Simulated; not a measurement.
All-electron atom: Ra IX in [Xe] 4f14 5d9 6s2 6p1 (not the ground configuration). All-electron calculation, scalar-relativistic Kohn-Sham, r2SCAN, spin-polarised, spherical densities, finite nucleus; open shells are filled with parallel spins first (spin-orbit coupling, left out, can overturn this in heavy ions); meta-GGA in the generalised Kohn-Sham scheme; Fermi nuclear charge, rms radius 5.7211 fm. Program: a radial shooting solver on a logarithmic mesh with Libxc functionals.

Normalised radial functions P(r) = r R(r), r in bohr:

```
   r/bohr * 5p up, o 5d down, + 6s up (the largest magnitude, 1.17, reaches the edge; | marks zero, & curves that meet)
 0.001362                             & +
 0.002097                             & +
 0.003256                             o* +
 0.005016                             o* +
 0.007788                             o *+
    0.012                             o + *
  0.01848                            +|o     *
  0.02869                         +   | o      *
   0.0442                         +   |    o *
  0.06862                           * +        o
   0.1057                 *           |     +   o
   0.1641                        *    o +
   0.2528                o   +        |              *
   0.3894                    o        +       *
   0.6046     *                       |            +   o
   0.9314  *                    +     |                          o
    1.446      +              *       |             o
    2.228                  +         *| o
    3.459                            +&
    5.327                             &
```

5p up: eigenvalue -265.50 eV, 3 radial nodes at r = 0.0633, 0.181, 0.434 bohr, <r> = 0.818 bohr, 90 % of the charge inside 1.16 bohr. 5d down: eigenvalue -169.57 eV, 2 radial nodes at r = 0.166, 0.460 bohr, <r> = 0.963 bohr, 90 % of the charge inside 1.40 bohr. 6s up: eigenvalue -125.55 eV, 5 radial nodes at r = 0.0166, 0.0678, 0.174, 0.386, 0.849 bohr, <r> = 1.51 bohr, 90 % of the charge inside 2.12 bohr.

Timing: the calculation behind this took 0.22 s of wall time on one thread (processor not recorded).
